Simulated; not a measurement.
```yaml
crystal:
  periodic: [false, false, false]
  atoms:
    - {symbol: Li, position_ang: [-0.681778, 0.157846, -0.876909]}
    - {symbol: Li, position_ang: [1.088694, -0.390732, 1.142428]}
    - {symbol: Li, position_ang: [1.512822, -0.195264, -2.065706]}
    - {symbol: Li, position_ang: [0.276638, 2.017101, 0.699356]}
    - {symbol: Li, position_ang: [-1.338665, 0.300828, 1.657457]}
    - {symbol: Li, position_ang: [-0.535504, -2.360590, -0.852820]}
    - {symbol: H, position_ang: [-1.346854, 1.375266, 0.191294]}
    - {symbol: H, position_ang: [1.209115, 0.626912, -0.487558]}
    - {symbol: H, position_ang: [0.332200, 0.855190, 2.082200]}
    - {symbol: H, position_ang: [0.019578, -1.161611, -2.040828]}
    - {symbol: H, position_ang: [-0.536246, -1.224946, 0.551086]}
basis:
  gaussian: {orbitals: def2-SVP, fitting: {mean_field: def2-universal-jkfit}}
total_charge: 1
magnetization: {spin_polarized: true, initial_magnetization: 0}
hamiltonian: {xc: {name: HF}}
correlation: {method: mp2, frozen_orbitals: {Li: 9}}
scf: {omitted_lower_state_checks: [starts]}
output: {forces: true}
```

```sh
$ dft run in.yaml --threads 4 --pin off --events-out ev --progress --plain --max-ram 3916MiB
```

Task: Predict how the program answers.

Result: The input was rejected before any iteration. Frozen orbitals are typed for one element alone, and the program wants a count for each (the count typed has to fit that element's core, too).
```
Functional definition: HF
  name "HF"
  cite "Fock, Z. Phys. 61, 126 (1930) doi:10.1007/BF01340294"
  parent pbe
  exchange = exact_x
  correlation = 0
these checks for a lower state are left out or cut short: starts
Error: "frozen_orbitals" has no count for H
```

Run time: the run behind this (11 atoms in its input) lasted 0.05 s of wall time on 4 threads of Arm Neoverse V2. The host was shared, so the time is rough. The program was a development build.
